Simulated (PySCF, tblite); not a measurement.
Isomers of C7H13ClOSi, one GFN2-xTB conformer each. Single-point energies are computed at PBE0/pcSseg-1 (PySCF, gas phase, no added dispersion term), electronic only.

```tsv
SMILES	GFN2-xTB relative energy (kJ/mol)
C=C(C)/C(=C/O[SiH3])[C@@H](C)Cl	0.0
CCO[C@@H]1C=C[C@@H](Cl)[C@H]1[SiH3]	101.7
```

Conformers: `[CH2:1]=[C:2]([CH3:3])/[C:4](=[CH:5]/[O:6][SiH3:7])[C@@H:8]([CH3:9])[Cl:10]` with C1–C2–C4–C5 148°, C4–C5–O6–Si7 175°, C2–C4–C8–C9 -46°; `[CH3:1][CH2:2][O:3][C@@H:4]1[CH:5]=[CH:6][C@@H:7]([Cl:8])[C@H:9]1[SiH3:10]` with C1–C2–O3–C4 -174°, C2–O3–C4–C5 -79°, O3–C4–C5–C6 -129°, C5–C6–C7–Cl8 -106°, C6–C7–C9–Si10 -145°, O3–C4–C9–C7 141°.

Q: What does PBE0/pcSseg-1 give for the same structures?

A: 
```json
{"SMILES": "C=C(C)/C(=C/O[SiH3])[C@@H](C)Cl", "PBE0/pcSseg-1 E (Eh)": "-1098.70718", "PBE0/pcSseg-1 (kJ/mol)": "0.0", "GFN2-xTB (kJ/mol)": "0.0", "point group": "C1"}
{"SMILES": "CCO[C@@H]1C=C[C@@H](Cl)[C@H]1[SiH3]", "PBE0/pcSseg-1 E (Eh)": "-1098.69152", "PBE0/pcSseg-1 (kJ/mol)": "41.1", "GFN2-xTB (kJ/mol)": "101.7", "point group": "C1"}
```

Both levels put the same isomer lowest. As drawn, the lower has an Si–O bond, which the higher lacks; the higher has an Si–C bond, which the lower lacks.

Q: Which frontier levels, dipoles and rotational constants go with these structures?

A: 
```json
{"SMILES": "C=C(C)/C(=C/O[SiH3])[C@@H](C)Cl", "HOMO (eV, PBE0/pcSseg-1)": "-6.36", "LUMO (eV)": "-0.66", "dipole (D)": "3.21", "A, B, C (MHz)": "1160, 619.9, 468.3"}
{"SMILES": "CCO[C@@H]1C=C[C@@H](Cl)[C@H]1[SiH3]", "HOMO (eV, PBE0/pcSseg-1)": "-7.52", "LUMO (eV)": "-0.51", "dipole (D)": "2.32", "A, B, C (MHz)": "1690, 576.0, 462.2"}
```

Q: What happens when harmonic zero-point energies from GFN2-xTB frequencies are added?

A: 
```csv
SMILES,ZPE (kJ/mol),electronic (kJ/mol),with ZPE (kJ/mol)
C=C(C)/C(=C/O[SiH3])[C@@H](C)Cl,462.9,0.0,0.0
CCO[C@@H]1C=C[C@@H](Cl)[C@H]1[SiH3],467.7,41.1,45.9
```

The zero-point energies span 4.8 kJ/mol. The order is unchanged.

Q: As an exercise, what shares would exp(−E/RT) give at 2000 K from these electronic energies alone (no entropy, no degeneracies)?

A: RT = 16.629 kJ/mol: C=C(C)/C(=C/O[SiH3])[C@@H](C)Cl 92.2 %, CCO[C@@H]1C=C[C@@H](Cl)[C@H]1[SiH3] 7.8 %.

Wall times with 23 atoms in the input: PBE0/pcSseg-1 NMR shielding in PySCF (2 runs), 1.8 to 2 min each. They ran on one thread of Arm Neoverse N1 or Arm Neoverse V2. Each time covers all that its run computed. The hosts were shared with other jobs.
